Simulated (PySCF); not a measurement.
Level of theory: core-valence-separated Tamm–Dancoff BHandHLYP/aug-pcX-1 (pcseg-1 on H, def2-SVPD on Si) in PySCF, non-relativistic, gas phase, PBE0-D3(BJ)/def2-SVP geometry. BHandHLYP without relativity tends to put these K edges a few eV too low, so spacings mean more than positions.

Main lines of an unknown, eV (oscillator strength): C K: 285.4 (0.007), 285.5 (0.010), 285.5 (0.016), 285.9 (0.004), 286.1 (0.024); O K: 533.4 (0.027), 533.8 (0.004), 534.0 (0.018), 534.1 (0.011). Listed: the first five lines at most of each edge with a tenth or more of its strongest line's intensity; roots within 0.03 eV on the same or equivalent atoms are summed. Only the lowest roots were sought, and the top ones are left out.

Question: Which candidate gives them?
A. `O([SiH3])[Si@H]([SiH3])C(C)C`
B. `CC[Si@H](O)C([SiH3])[SiH3]`
C. `CCC[SiH2]O[SiH2][SiH3]`
D. `CC[Si@@H](C)O[SiH2][SiH3]`

Answer: A. 

- `CC(C)[Si@@H]([SiH3])O[SiH3]`: C K: 285.4 (0.007), 285.5 (0.010), 285.5 (0.016), 285.9 (0.004), 286.1 (0.024); O K: 533.4 (0.027), 533.8 (0.004), 534.0 (0.018), 534.1 (0.011). First C line listed at 285.4 eV, hole on the methyl carbon; first O line listed at 533.4 eV, hole on the siloxane oxygen.
- `CCC[SiH2]O[SiH2][SiH3]`: C K: 285.3 (0.013), 285.3 (0.009), 285.6 (0.011), 285.8 (0.028), 286.0 (0.026); O K: 532.0 (0.005), 533.5 (0.023), 533.8 (0.009), 533.8 (0.008), 534.0 (0.006). First C line listed at 285.3 eV, hole on the sp3 carbon bound to silicon; first O line listed at 532.0 eV, hole on the siloxane oxygen.
- `CC[Si@@H](C)O[SiH2][SiH3]`: C K: 285.0 (0.004), 285.2 (0.012), 285.4 (0.005), 285.7 (0.027), 285.8 (0.029); O K: 532.1 (0.005), 533.6 (0.014), 533.7 (0.014), 533.8 (0.007), 534.0 (0.016). First C line listed at 285.0 eV, hole on the Si-methyl carbon; first O line listed at 532.1 eV, hole on the siloxane oxygen.
- `CC[Si@H](O)C([SiH3])[SiH3]`: C K: 284.9 (0.011), 285.3 (0.013), 285.4 (0.003), 285.4 (0.006), 285.5 (0.021); O K: 531.7 (0.018), 533.8 (0.023), 534.0 (0.009), 534.1 (0.015), 534.8 (0.002). First C line listed at 284.9 eV, hole on the sp3 carbon bound to silicon; first O line listed at 531.7 eV, hole on the silanol oxygen.

One conformer each; other structures than these candidates weren't tested.

Shape of the structure used: `[CH3:1][CH:2]([CH3:3])[Si@@H:4]([SiH3:5])[O:6][SiH3:7]`: C1–C2–Si4–Si5 -175°, C2–Si4–O6–Si7 -8°.

Time and hardware: 4 timed runs behind this (inputs of 21 atoms) needed 29 to 73 s of wall time each, on one thread of various Arm Neoverse and Intel Xeon processors. The hosts were shared, so the times are rough.
